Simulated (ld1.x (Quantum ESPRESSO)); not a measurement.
**Transferability test, PAW potential for osmium (Os)**

- Element: Os (Z = 76)
- Generator: ld1.x (Quantum ESPRESSO) 7.5
- Type: PAW
- Functional: PBE
- Relativity: scalar-relativistic
- Frozen core: [Kr] 4d10
- Valence charge: 30
- Reference configuration: 4f14 5s2 5p6 5d6 6s2 6p0
- Partial waves: 5s (bound): rcut 1.45, rcutus 1.70 bohr; 6s (bound): rcut 1.45, rcutus 1.70 bohr; 5p (bound): rcut 1.70, rcutus 1.90 bohr; 6p (bound, empty): rcut 1.70, rcutus 1.90 bohr; 5d (bound): rcut 2.15, rcutus 2.55 bohr; 5d channel at 2.2 Ry: rcut 2.15, rcutus 2.55 bohr; 4f (bound): rcut 0.80, rcutus 1.05 bohr; 4f channel at -2.45 Ry: rcut 0.80, rcutus 1.05 bohr
- Local potential: all-electron potential smoothed inside 1.05 bohr (lloc = -1)
- Core correction: a·sin(br)/r model core, default radius (ld1.x builds one for every PAW set, though the input has nlcc=.false.)
- Augmentation charge: BESSEL, radius 0.90 bohr

Energies are relative to the spin-unpolarised reference configuration 4f14 5s2 5p6 5d6 6s2 6p0; without spin polarisation the order of configurations can differ from experiment. Not all tests gave a result: test run stopped at test 6 of 7 (negative rho). The frozen-core shift is the all-electron ΔE with the core orbitals held at their reference shape minus the fully relaxed ΔE.

Its overlap operator is not positive definite in a basis up to 400 Ry (lowest eigenvalue p -0.24), so the file is unfit for use: the generalised eigenproblem breaks down once the basis is large enough, and its test numbers describe a broken file.

| valence configuration | charge | ΔE all-electron (eV) | error AE − PS (meV) | frozen-core shift (meV) |
| --- | --- | --- | --- | --- |
| 4f14 5s2 5p6 5d6 6s1 6p0 | +1 | 9.577 | -4.6 | +3.5 |
| 4f14 5s2 5p6 5d6 6s0 6p0 | +2 | 26.491 | -9.5 | +8.6 |
| 4f14 5s2 5p6 5d5 6s0 6p0 | +3 | 55.338 | +3.6 | +10 |
| 4f14 5s2 5p6 5d7 6s1 6p0 | 0 | 0.317 | -13 | +5.5 |
| 4f14 5s2 5p6 5d6 6s1.5 6p0 | +0.5 | 3.914 | -1.9 | +1.5 |

Note: ghost state, extra bound levels that the all-electron valence spectrum of the same l lacks: s at -127.5 eV (p not tested). A true bound ghost makes a file unfit for plane-wave use.

Timing: the calculation behind this took 4 s on one thread (processor not recorded).
